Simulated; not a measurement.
The numbers below are computed, except where a source is named.
U II, 91 electrons, occupied as [Rn] 5f3 7s2. Level of theory: non-relativistic Kohn-Sham, TPSS, spin-polarised, spherical densities, point nucleus; open shells are filled with parallel spins first (spin-orbit coupling, left out, can overturn this in heavy ions); meta-GGA in the generalised Kohn-Sham scheme; relativity is left out, which matters for an element this heavy (a radial shooting solver on a logarithmic mesh with Libxc functionals).

Radial electron density D(r) = 4 pi r^2 rho(r):

| r (bohr) | D(r) (e/bohr) | spin D(r) |
|---|---|---|
| 0.0007524 | 3.482 | 0.00000175 |
| 0.0008829 | 4.681 | 0.00000235 |
| 0.001036 | 6.268 | 0.00000314 |
| 0.001216 | 8.351 | 0.00000418 |
| 0.001427 | 11.06 | 0.00000552 |
| 0.001674 | 14.56 | 0.00000723 |
| 0.001965 | 19.00 | 0.00000939 |
| 0.002306 | 24.58 | 0.0000120 |
| 0.002706 | 31.46 | 0.0000152 |
| 0.003176 | 39.74 | 0.0000189 |
| 0.003727 | 49.48 | 0.0000229 |
| 0.004373 | 60.55 | 0.0000268 |
| 0.005132 | 72.62 | 0.0000302 |
| 0.006022 | 85.10 | 0.0000319 |
| 0.007067 | 97.10 | 0.0000303 |
| 0.008294 | 107.5 | 0.0000233 |
| 0.009733 | 115.1 | 0.00000780 |
| 0.01142 | 119.0 | -0.0000200 |
| 0.0134 | 119.0 | -0.0000648 |
| 0.01573 | 115.9 | -0.000132 |
| 0.01846 | 112.1 | -0.000231 |
| 0.02166 | 110.8 | -0.000373 |
| 0.02542 | 115.3 | -0.000581 |
| 0.02983 | 127.1 | -0.000886 |
| 0.035 | 144.3 | -0.00132 |
| 0.04108 | 161.2 | -0.00185 |
| 0.04821 | 170.7 | -0.00219 |
| 0.05657 | 168.4 | -0.00137 |
| 0.06639 | 157.4 | 0.00308 |
| 0.0779 | 147.2 | 0.0163 |
| 0.09216 | 148.0 | 0.0490 |
| 0.1081 | 159.0 | 0.111 |
| 0.1269 | 166.3 | 0.213 |
| 0.1489 | 156.0 | 0.356 |
| 0.1748 | 130.8 | 0.516 |
| 0.2051 | 110.4 | 0.643 |
| 0.2407 | 110.3 | 0.666 |
| 0.2824 | 121.3 | 0.537 |
| 0.3315 | 119.4 | 0.284 |
| 0.389 | 94.48 | 0.0429 |
| 0.4565 | 62.19 | 0.0113 |
| 0.5357 | 42.57 | 0.346 |
| 0.6286 | 38.30 | 1.04 |
| 0.7377 | 37.34 | 1.89 |
| 0.8657 | 30.99 | 2.55 |
| 1.016 | 21.51 | 2.76 |
| 1.192 | 14.34 | 2.53 |
| 1.399 | 10.80 | 2.00 |
| 1.642 | 8.705 | 1.34 |
| 1.927 | 6.363 | 0.759 |
| 2.261 | 3.918 | 0.354 |
| 2.653 | 2.108 | 0.141 |
| 3.113 | 1.202 | 0.0503 |
| 3.654 | 0.8679 | 0.0143 |
| 4.288 | 0.6722 | -0.00115 |
| 5.032 | 0.4361 | -0.00638 |
| 5.905 | 0.2108 | -0.00522 |
| 6.929 | 0.07623 | -0.00271 |
| 8.131 | 0.01980 | -0.000966 |
| 9.542 | 0.003470 | -0.000220 |
| 11.2 | 0.0003899 | -0.0000308 |

D(r) has 4 maxima, at r = 0.0124, 0.0506, 0.127, 0.304 bohr, and minima at 0.0210, 0.0837, 0.222 bohr, inside which lie 1.91, 11.39, 30.91 electrons.

The calculation behind this took 0.28 s (wall time) on one thread (processor not recorded).
